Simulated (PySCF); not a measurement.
Q: Write Cartesian coordinates for `[SiH3]S[C@H]1[C@H]2C=C[C@@H]1C=C2` as optimised with PBE0-D3(BJ)/def2-SVP.

A: 
```
atom  x, y, z in Å
Si1    3.589    0.265   -0.360
S2     1.709    1.266   -0.178
C3     0.672   -0.204    0.165
C4    -0.643    0.112    0.924
C5    -1.365    0.914   -0.164
C6    -1.040    0.365   -1.338
C7    -0.096   -0.805   -1.046
C8    -0.887   -1.857   -0.265
C9    -1.214   -1.310    0.912
H10    3.968   -0.439    0.904
H11    4.594    1.320   -0.676
H12    3.569   -0.752   -1.459
H13    1.272   -0.961    0.693
H14   -0.548    0.594    1.905
H15   -2.048    1.742    0.025
H16   -1.392    0.644   -2.331
H17    0.506   -1.168   -1.888
H18   -1.142   -2.850   -0.638
H19   -1.799   -1.750    1.720
```

Any rigid rotation of these coordinates is as good. Atoms count from 1 in this order. Si1 (SiH3 silicon) is tetrahedral (angles from 106.2° to 111.8°). The 5-membered ring C3–C4–C5–C6–C7 has internal angles of 92.3° to 107.3° (sum 505°, against 540° for a flat polygon); it is puckered, 0.27 Å rms from its mean plane, widest ring torsion 53°. The C–C distances run from 1.336 Å (C5=C6, drawn double) to 1.555 Å (C3–C7, drawn single), a spread of 0.219 Å. The 5-membered ring C3–C4–C9–C8–C7 has internal angles of 92.3° to 107.2° (sum 501°, against 540° for a flat polygon); it is puckered, 0.28 Å rms from its mean plane, widest ring torsion 56°.

Bonds between heavy atoms (Å): Si1–S2 2.138, S2–C3 1.831, C3–C4 1.551, C4–C5 1.533, C5=C6 1.336, C6–C7 1.531, C7–C8 1.531, C8=C9 1.338, C3–C7 1.555, C4–C9 1.531.

The calculation used PBE0-D3(BJ)/def2-SVP geometry optimisation, gas phase (PySCF).

Point group: C1 (no symmetry element, even within 0.4 Å). Stationary, but not proved a minimum. One conformer, not necessarily the lowest (Si1–S2–C3–C4 156°).

On Intel Xeon Platinum 8175M at 2.50 GHz, one thread, no GPU, shared host with 32 logical CPUs at a one-minute load of 18, this took 6.5 min of wall time and 0.87 GiB of memory at its peak. That covers the optimisation of the geometry.
